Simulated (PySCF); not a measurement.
Ligands exchanged one at a time, Sn OCH3-C2H5. Isolated molecules, 0 K electronic values unless said otherwise. One relaxed conformer stands for each flexible species; it need not be the lowest. Strings in code marks are SMILES.

Level of theory: B3LYP-D3(BJ)/def2-TZVP // PBE0-D4/def2-SVP in PySCF. B3LYP has the VWN-RPA correlation part, as in Gaussian. Delta-SCF ions had no search for a lower state. Excitations are Tamm–Dancoff values on a coarser integration grid. The basis has no diffuse functions, so Rydberg states are missing or too high.

| species | LUMO (eV) | S1 excitation (TDA) (eV) | vertical ionisation energy (Delta-SCF) (eV) | S1 oscillator strength |
|---|---|---|---|---|
| 0 of 4 OCH3 replaced by C2H5 (`C[O][Sn]([O]C)([O]C)[O]C`) | -1.97 | 4.57 | … | 0.000 |
| 1 of 4 OCH3 replaced by C2H5 (`C[CH2][Sn]([O]C)([O]C)[O]C`) | -1.08 | 5.13 | … | 0.006 |
| 2 of 4 OCH3 replaced by C2H5 (`C[CH2][Sn]([CH2]C)([O]C)[O]C`) | … | 5.61 | 8.67 | 0.024 |
| 4 of 4 OCH3 replaced by C2H5 (`C[CH2][Sn]([CH2]C)([CH2]C)[CH2]C`) | – | 6.34 | 8.50 | 0.048 |

Q: Fill in the missing entries.

A: 
- 0 of 4 OCH3 replaced by C2H5 (`C[O][Sn]([O]C)([O]C)[O]C`), vertical ionisation energy (Delta-SCF) (eV): 9.47
- 1 of 4 OCH3 replaced by C2H5 (`C[CH2][Sn]([O]C)([O]C)[O]C`), vertical ionisation energy (Delta-SCF) (eV): 9.00
- 2 of 4 OCH3 replaced by C2H5 (`C[CH2][Sn]([CH2]C)([O]C)[O]C`), LUMO (eV): -0.38
